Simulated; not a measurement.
Cs11+, 44 electrons, occupied as [Ar] 3d10 4s2 4p4 4d8 5d2 (not the ground configuration). Calculated with a radial shooting solver on a logarithmic mesh with Libxc functionals: non-relativistic Kohn-Sham, PBE, spin-polarised, spherical densities, point nucleus; open shells are filled with parallel spins first (spin-orbit coupling, left out, can overturn this in heavy ions); relativity is left out, which matters for an element this heavy.

Normalised radial functions P(r) = r R(r), r in bohr:

r	4d up
0.002731	0.0001
0.003585	0.0001
0.004705	0.0003
0.006225	0.0006
0.008171	0.0013
0.01073	0.0027
0.01408	0.0059
0.01848	0.0122
0.02445	0.0255
0.03209	0.0505
0.04212	0.0960
0.05529	0.1734
0.07316	0.2972
0.09603	0.4592
0.126	0.6314
0.1654	0.7369
0.2172	0.6608
0.2873	0.2928
0.3771	-0.3140
0.495	-0.9451
0.6498	-1.2832
0.8597	-1.1428
1.128	-0.6978
1.481	-0.2825
1.944	-0.0690
2.552	-0.0087
3.377	-0.0004
4.432	0.0000

4d up: eigenvalue -277.29 eV, 1 radial node at r = 0.331 bohr, <r> = 0.758 bohr, 90 % of the charge inside 1.12 bohr.

Time and hardware: the run behind this took 0.15 s (wall time) on one thread (processor not recorded).
